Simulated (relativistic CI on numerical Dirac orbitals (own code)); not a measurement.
Energy levels of Fm²⁰⁺

These numbers are calculated, not measured: Dirac-Coulomb-Breit CI, separate exchange-only KLI orbitals for each configuration, a model potential for QED, unscaled Slater integrals (own radial code, finite nucleus).

Configuration list (outside the closed core [Kr] 4d10 4f14 5s2): 5p⁶5d¹⁰6s², 5p⁶5d¹⁰6s5f, 5p⁶5d¹⁰6s6p, 5p⁶5d¹⁰6s6d, 5p⁶5d⁹6s²5f, 5p⁶5d¹⁰5f6d, 5p⁶5d¹⁰6s6f, 5p⁶5d¹⁰6p6d, 5p⁶5d¹⁰5f5g, 5p⁶5d¹⁰6s6g, 5p⁶5d¹⁰6s5g, 5p⁶5d¹⁰5g6p, 5p⁶5d¹⁰6s7s, 5p⁶5d⁹6s²5g, 5p⁶5d⁹6s²6p, 5p⁵5d¹⁰6s²5f, 5p⁶5d¹⁰6s7p, 5p⁶5d¹⁰5f6g, 5p⁶5d¹⁰6p6g, 5p⁶5d¹⁰5f², 5p⁶5d⁹5f³, 5p⁶5d¹⁰6p², 5p⁶5d⁹5f6p², 5p⁶5d¹⁰5f6p, 5p⁶5d⁹5f²6p, 5p⁶5d¹⁰6d², 5p⁶5d⁹5f6d², 5p⁶5d¹⁰5g², 5p⁶5d⁹5f5g², 5p⁶5d¹⁰5f6f, 5p⁶5d⁹5f²6f. Double excitations out of closed p, d and f shells are left out; levels of such configurations are missing from the list, as are those of other unlisted configurations, and high levels can miss mixing partners. Some configurations lack a partner that the ground configuration has and come out too high, among them 5p⁶5d⁹6s²5g, 5p⁶5d⁹6s²6p, 5p⁵5d¹⁰6s²5f.

| No. | Configuration | Term | J | E (cm⁻¹) | % | Landé g | jj configuration (%) |
| --- | --- | --- | --- | --- | --- | --- | --- |
| 1 | 5p⁶5d¹⁰6s² | ¹S | 0 | 0 | 99 |  | closed (99) |
| 2 | 5p⁶5d¹⁰6s5f | ³F° | 2 | 119157 | 99 | 0.664 | 6s 5f5/2 (99) |
| 3 | 5p⁶5d¹⁰6s5f | ³F° | 3 | 123352 | 78 | 1.063 | 6s 5f5/2 (94) |
| 4 | 5p⁶5d¹⁰6s5f | ³F° | 4 | 144954 | 99 | 1.249 | 6s 5f7/2 (99) |
| 5 | 5p⁶5d¹⁰6s5f | ¹F° | 3 | 154519 | 77 | 1.017 | 6s 5f7/2 (94) |
| 6 | 5p⁶5d¹⁰6s6p | ³P° | 0 | 229295 | 100 |  | 6s 6p1/2 (100) |
| 7 | 5p⁶5d¹⁰6s6p | ³P° | 1 | 246368 | 74 | 1.368 | 6s 6p1/2 (98) |
| 8 | 5p⁶5d¹⁰5f² | ³H | 4 | 271997 | 84 | 0.834 | 5f5/2^2 (99) |
| 9 | 5p⁶5d¹⁰5f² | ³F | 2 | 283144 | 80 | 0.739 | 5f5/2^2 (92) |
| 10 | 5p⁶5d¹⁰5f² | ³H | 5 | 295784 | 100 | 1.032 | 5f5/2 5f7/2 (100) |
| 11 | 5p⁶5d¹⁰5f² | ¹G | 4 | 302024 | 46 | 1.071 | 5f5/2 5f7/2 (98) |
| 12 | 5p⁶5d¹⁰5f² | ³F | 3 | 302757 | 100 | 1.082 | 5f5/2 5f7/2 (100) |
| 13 | 5p⁶5d¹⁰5f² | ³H | 6 | 313539 | 83 | 1.136 | 5f5/2 5f7/2 (53) |
| 14 | 5p⁶5d¹⁰5f² | ³P | 0 | 315802 | 85 |  | 5f5/2^2 (89) |
| 15 | 5p⁶5d¹⁰5f² | ¹D | 2 | 321340 | 42 | 1.150 | 5f5/2 5f7/2 (87) |
| 16 | 5p⁶5d¹⁰5f² | ³F | 4 | 328932 | 59 | 1.140 | 5f7/2^2 (100) |
| 17 | 5p⁶5d¹⁰5f² | ³P | 1 | 329883 | 100 | 1.499 | 5f5/2 5f7/2 (100) |
| 18 | 5p⁶5d¹⁰5f² | ¹I | 6 | 337130 | 83 | 1.027 | 5f7/2^2 (53) |
| 19 | 5p⁶5d¹⁰5f² | ³P | 2 | 349613 | 57 | 1.272 | 5f7/2^2 (94) |
| 20 | 5p⁶5d¹⁰5f² | ¹S | 0 | 388192 | 84 |  | 5f7/2^2 (89) |
| 21 | 5p⁶5d¹⁰5f6p | ³G | 3 | 401321 | 72 | 0.827 | 5f5/2 6p1/2 (100) |
| 22 | 5p⁶5d¹⁰5f6p | ³F | 2 | 414118 | 49 | 0.869 | 5f5/2 6p1/2 (99) |
| 23 | 5p⁶5d¹⁰5f6p | ³D | 3 | 433739 | 50 | 1.190 | 5f7/2 6p1/2 (100) |
| 24 | 5p⁶5d¹⁰5f6p | ³G | 4 | 436302 | 43 | 1.088 | 5f7/2 6p1/2 (99) |
| 25 | 5p⁶5d¹⁰6s6p | ³P° | 2 | 507341 | 99 | 1.500 | 6s 6p3/2 (99) |
| 26 | 5p⁶5d¹⁰6s6p | ¹P° | 1 | 539905 | 72 | 1.130 | 6s 6p3/2 (97) |
| 27 | 5p⁶5d¹⁰6p² | ³P | 0 | 557711 | 70 |  | 6p1/2^2 (98) |
| 28 | 5p⁶5d¹⁰5f6p | ³F | 3 | 668843 | 43 | 0.977 | 5f5/2 6p3/2 (99) |
| 29 | 5p⁶5d¹⁰5f6p | ³F | 2 | 678746 | 47 | 0.908 | 5f5/2 6p3/2 (99) |
| 30 | 5p⁶5d¹⁰5f6p | ³G | 4 | 680387 | 57 | 1.080 | 5f5/2 6p3/2 (89) |
| 31 | 5p⁶5d¹⁰5f6p | ³D | 1 | 688698 | 100 | 0.497 | 5f5/2 6p3/2 (100) |
| 32 | 5p⁶5d¹⁰5f6p | ³D | 3 | 701448 | 47 | 1.167 | 5f7/2 6p3/2 (99) |
| 33 | 5p⁶5d¹⁰5f6p | ³F | 4 | 701798 | 51 | 1.127 | 5f7/2 6p3/2 (89) |
| 34 | 5p⁶5d¹⁰5f6p | ³G | 5 | 702253 | 100 | 1.199 | 5f7/2 6p3/2 (100) |
| 35 | 5p⁶5d¹⁰5f6p | ¹D | 2 | 719342 | 57 | 1.052 | 5f7/2 6p3/2 (99) |
| 36 | 5p⁶5d¹⁰6p² | ³P | 1 | 810015 | 100 | 1.500 | 6p1/2 6p3/2 (100) |
| 37 | 5p⁶5d¹⁰6p² | ¹D | 2 | 814610 | 61 | 1.160 | 6p1/2 6p3/2 (93) |
| 38 | 5p⁶5d¹⁰6s6d | ³D | 1 | 945586 | 100 | 0.498 | 6s 6d3/2 (100) |
| 39 | 5p⁶5d¹⁰6s6d | ³D | 2 | 953724 | 81 | 1.144 | 6s 6d3/2 (91) |
| 40 | 5p⁶5d¹⁰6s6d | ³D | 3 | 992952 | 100 | 1.333 | 6s 6d5/2 (100) |
| 41 | 5p⁶5d¹⁰6s6d | ¹D | 2 | 1008655 | 66 | 1.100 | 6s 6d5/2 (82) |
| 42 | 5p⁶5d¹⁰5f6d | ³F° | 2 | 1066077 | 62 | 0.807 | 5f5/2 6d3/2 (98) |
| 43 | 5p⁶5d¹⁰5f6d | ³H° | 4 | 1066575 | 72 | 0.858 | 5f5/2 6d3/2 (97) |
| 44 | 5p⁶5d¹⁰5f6d | ³G° | 3 | 1066919 | 75 | 0.816 | 5f5/2 6d3/2 (97) |
| 45 | 5p⁶5d¹⁰5f6d | ³D° | 1 | 1083297 | 58 | 0.776 | 5f5/2 6d3/2 (94) |

Energies count from the lowest computed level; ° marks odd parity. Filled j subshells are mostly left out of the jj labels.

The mean weight of the leading LS term, summed over parents, in these 45 levels is 75 %, and that of the leading jj configuration (from the same eigenvectors) 95 %, so jj coupling describes them better and the LS labels are nominal.

At this charge transitions that keep the count of f electrons are usually good to a few per cent. Terms inside the open d or f shell come out 10 to 20 % too wide with unscaled integrals. Levels that differ in their count of f electrons can be misplaced by several ten thousand cm⁻¹, since the correlation energy of f electrons is missing or only estimated; rates across such gaps can be off by orders of magnitude.

LS names give the leading component of a level, which can be under half, so a name can repeat, a term be missing and a line seem to break the LS rules.

Run time: the run behind this needed 7.6 s of wall time on one thread of Intel Xeon 6975P-C (Granite Rapids). The host was shared with other jobs, which can slow a run.
